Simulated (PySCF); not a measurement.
# Substituent chemical shifts

Parent skeleton `[CH2:1]1[CH2:2][O:3][SiH2:4][CH2:5]1`; one hydrogen on atom 2 is replaced by X. Hydrogens on one atom are averaged.

[PySCF 2.14: geometry from GFN2-xTB; NMR shieldings at PBE0/pcSseg-1/GIAO; gas phase; no relativistic terms; equivalent nuclei averaged; a single conformation]

Scale: 13C and 29Si and 1H vs TMS; 17O vs H2O (reference shieldings calculated alike).

Parent (X = H): C1 29.4, C2 72.6, O3 29.1, Si4 -2.1, C5 11.6, H(C1) 1.82, H(C2) 4.14, H(Si4) 4.99, H(C5) 1.01 ppm. Effects are Δδ = δ(X) − δ(H), positive for deshielding.

(1) Give Δδ (ppm) for X = OC2H5, OiPr, CH2F, N=CH2, CH2SiH3, C2H5.

(2) Which position responds most, and to which substituents?

Answers

(1) 
```
      X                   SMILES     C1     C2     O3   Si4    C5  H(C1)  H(C2)  H(Si4)  H(C5)
  OC2H5     CCO[C@@H]1CC[SiH2]O1   +6.1  +34.6  +51.3  +1.7  -3.6  +0.07  +1.28   +0.02  +0.13
   OiPr   CC(C)O[C@H]1CC[SiH2]O1   +6.1  +30.0  +53.1  +1.6  -3.8  +0.03  +1.40   +0.02  +0.14
   CH2F       FC[C@H]1CC[SiH2]O1   +5.0   +8.8  +10.3  +2.5  +0.8  +0.09  -0.01   +0.03  +0.19
  N=CH2      C=N[C@H]1CC[SiH2]O1   +4.3  +25.5  +27.3  -0.2  -4.6  +0.40  +2.14   +0.04  -0.15
CH2SiH3  [SiH3]C[C@H]1CC[SiH2]O1  +10.1   +9.3  +37.7  -2.8  +3.0  -0.04  -0.10   +0.01  +0.22
   C2H5       CC[C@H]1CC[SiH2]O1   +6.6  +13.0  +21.3  -0.3  +1.3  -0.14  -0.40   +0.05  +0.10
```

(2) O3: from +10.3 ppm with CH2F to +53.1 ppm with OiPr.

Experimental scales use liquid or dissolved standards, which lie at an offset from isolated H2O (liquid H2O: subtract about 36 ppm).

Timing: 7 timed runs behind this (PBE0/pcSseg-1 NMR shielding; inputs of 13 to 23 atoms) took 32 s to 1.7 min of wall time each (median 56 s), on one thread of various Arm Neoverse and Intel Xeon processors. The hosts were shared, so the times are rough.
